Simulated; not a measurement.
# A barrier at the coupled-cluster level

Start structure (CH5BCl2, closed shell), relaxed at PBE0-D4/def2-TZVP:

B1  (-0.259, 0.625, -0.675)
C2  (1.112, 0.078, -0.198)
Cl3  (-1.147, -0.155, -1.967)
Cl4  (-0.950, 2.075, 0.021)
H5  (-1.285, -1.414, 1.713)
H6  (-1.893, -1.097, 1.419)
H7  (1.892, 0.553, -0.808)
H8  (1.323, 0.334, 0.841)
H9  (1.206, -0.998, -0.347)
(Å)

The step: CH₃BCl₂ ([CH3][B]([Cl])[Cl]) + H₂ → BHCl₂ ([Cl][BH][Cl]) + CH₄; bonds formed: B1–H6, C2–H5; bonds broken: B1–C2, H5–H6. Computed with an electronic-structure code (basis: def2-TZVPP and def2-QZVPP); correlated methods freeze the cores. Extrapolation: Hartree–Fock as exp(−7.88 √X), correlation as X^−2.97. Energies below are by CCSD(T) at an estimated basis limit (MP2 extrapolated from triple and quadruple zeta, plus CCSD(T) − MP2 in triple zeta).

(1) What are the electronic barrier and the energy of the step, from the start structure to the end structure? (Judge from chemistry; the value comes from the calculation.)

T1 diagnostic: at most 0.011. The start structure is not quite a true minimum (one mode of 64i cm⁻¹). The end structure is not quite a true minimum (one mode of 50i cm⁻¹).

Answers

(1) The calculation gives: Barrier 37.09 kcal/mol; step energy -3.70 kcal/mol (downhill); reverse barrier, their difference, 40.79 kcal/mol. Barrier and step energy count from the start structure, the reverse barrier from the end structure.

The saddle point: One imaginary mode of 1162i cm⁻¹.
```json
{"pair": "B1–H6", "start (Å)": "3.16", "saddle (Å)": "1.29", "end (Å)": "1.19"}
{"pair": "C2–H5", "start (Å)": "3.41", "saddle (Å)": "1.44", "end (Å)": "1.09"}
{"pair": "B1–C2", "start (Å)": "1.55", "saddle (Å)": "1.74", "end (Å)": "3.59"}
{"pair": "H5–H6", "start (Å)": "0.75", "saddle (Å)": "1.08", "end (Å)": "2.85"}
```

Zero-point energy (harmonic, PBE0-D4): ZPE is 33.88 kcal/mol at the start and 38.00 kcal/mol at the saddle, so the barrier goes from 37.09 to 41.20 kcal/mol.

Labels in which every atom is bracketed show which atoms are joined, not bond orders.

For scale, one of the runs: CCSD(T)/def2-TZVPP, 216 basis functions, launched by `dft run in.yaml --threads 4 --pin off --events-out ev --progress --plain --max-ram 9574MiB`. Time: 73 s of wall clock on 4 CPU threads of an Intel Xeon; the host was shared. Peak host memory: 3.1 GiB.
